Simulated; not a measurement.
Results of a calculation; reference values are marked as such.
Task: Po+, 83 electrons, occupied as [Xe] 4f14 5d10 6s1.75 6p3 7p0.25 (fractional occupations, a model configuration). Code: a radial shooting solver on a logarithmic mesh with Libxc functionals. Model: Dirac Kohn-Sham, PBEsol, spin-unpolarised, spherical densities, finite nucleus; open shells fill j = l - 1/2 first; Fermi nuclear charge, rms radius 5.5628 fm.

Spin-orbit splittings of the eigenvalues, e(l+1/2) - e(l-1/2), with zeta = 2 splitting/(2l+1) and mean radii in bohr:

shell  occ.  splitting (eV)  zeta (eV)  <r> j=l-1/2  <r> j=l+1/2
2p        6            2455       1637      0.05292      0.06209
3p        6               ?          ?       0.1587       0.1754
3d       10           116.5      46.60       0.1521       0.1572
4p        6           136.9      91.27       0.3705       0.4054
4d       10           25.55      10.22       0.4080       0.4190
4f       14           5.979      1.708       0.4261       0.4322
5p        6           27.22      18.15       0.8591       0.9469
5d       10           3.458      1.383        1.151        1.191
6p        3           2.895      1.930        2.386        2.684
7p     0.25          0.3478     0.2318        6.737        7.326

Estimate the 3p splitting.

Result: 551.5 eV (zeta = 367.6 eV).

Timing: the calculation behind this took 0.25 s (wall time) on one thread (processor not recorded).
